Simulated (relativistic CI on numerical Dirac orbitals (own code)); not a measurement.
**Sg L: q coefficients and field-shift factors**

Computed by Dirac-Coulomb-Breit CI, KLI orbitals optimised for each configuration, derivatives by finite differences, unscaled Slater integrals, QED left out (own radial code, finite nucleus).

Configurations in the expansion (outside the closed core [Ar] 3d10): 4s2 4p6 4d10 4f11, 4s2 4p6 4d9 4f12, 4s2 4p6 4d10 4f10 5s, 4s2 4p6 4d8 4f13, 4s2 4p6 4d10 4f9 5s2, 4s2 4p5 4d10 4f12, 4s2 4p4 4d10 4f13, 4s 4p6 4d10 4f12. Levels of other configurations are missing.

With x = (α/α₀)² − 1 an excitation energy changes as ω = ω₀ + qx; K = 2q/ω₀ is the relative enhancement. Terms are leading LS components, so labels can repeat. The field-shift factor is F = δν/δ⟨r²⟩ for the transition from the lowest level.

Lowest level 4s2 4p6 4d10 4f11 4I°_15/2.

| Level | ω₀ (cm⁻¹) | q (cm⁻¹) | F (GHz/fm²) |
| --- | --- | --- | --- |
| 4s2 4p6 4d10 4f11 2G°_9/2 | 43816 | -1170 | 1.78 |
| 4s2 4p6 4d10 4f11 2H°_11/2 | 62794 | 2231 | 3.63 |
| 4s2 4p6 4d10 4f11 2P°_3/2 | 72194 | 868.8 | 3.7 |
| 4s2 4p6 4d10 4f11 2D°_5/2 | 128910 | 7482 | 8.07 |
| 4s2 4p6 4d10 4f11 2F°_7/2 | 159618 | 12840 | 11.2 |
| 4s2 4p6 4d10 4f11 4I°_13/2 | 213958 | 210200 | 55.4 |
| 4s2 4p6 4d10 4f11 2H°_9/2 | 255828 | 211600 | 57.8 |
| 4s2 4p6 4d10 4f11 4G°_11/2 | 267421 | 209600 | 58.2 |
| 4s2 4p6 4d10 4f11 4F°_7/2 | 271456 | 211100 | 58.5 |
| 4s2 4p6 4d10 4f11 4S°_3/2 | 278604 | 213400 | 59.1 |
| 4s2 4p6 4d10 4f11 2K°_15/2 | 278913 | 201000 | 57.2 |
| 4s2 4p6 4d10 4f11 4G°_9/2 | 299394 | 213700 | 60.5 |
| 4s2 4p6 4d10 4f11 2D°_5/2 | 306168 | 208300 | 59.7 |
| 4s2 4p6 4d10 4f11 2P°_1/2 | 319227 | 212700 | 61.1 |
| 4s2 4p6 4d10 4f11 2I°_13/2 | 326280 | 207000 | 60.9 |
| 4s2 4p6 4d10 4f11 2I°_11/2 | 334187 | 203700 | 60.6 |
| 4s2 4p6 4d10 4f11 2L°_17/2 | 342446 | 200100 | 60.7 |
| 4s2 4p6 4d10 4f11 4D°_3/2 | 343398 | 214000 | 62.9 |
| 4s2 4p6 4d10 4f11 4D°_7/2 | 348691 | 218600 | 64 |
| 4s2 4p6 4d10 4f11 2F°_5/2 | 349094 | 216600 | 63.7 |
| 4s2 4p6 4d10 4f11 2H°_9/2 | 391228 | 215300 | 65.9 |
| 4s2 4p6 4d10 4f11 2G°_7/2 | 438081 | 216200 | 68.5 |
| 4s2 4p6 4d10 4f11 4I°_11/2 | 451854 | 416800 | 111 |

At this charge energies of transitions that change n are usually good to better than 1 %, and those within a shell (Δn = 0) to a few per cent.

Q: Which transition from the lowest level has the largest |K|?

A: 4s2 4p6 4d10 4f11 4I°_13/2 at 213958 cm⁻¹, K = 1.97.
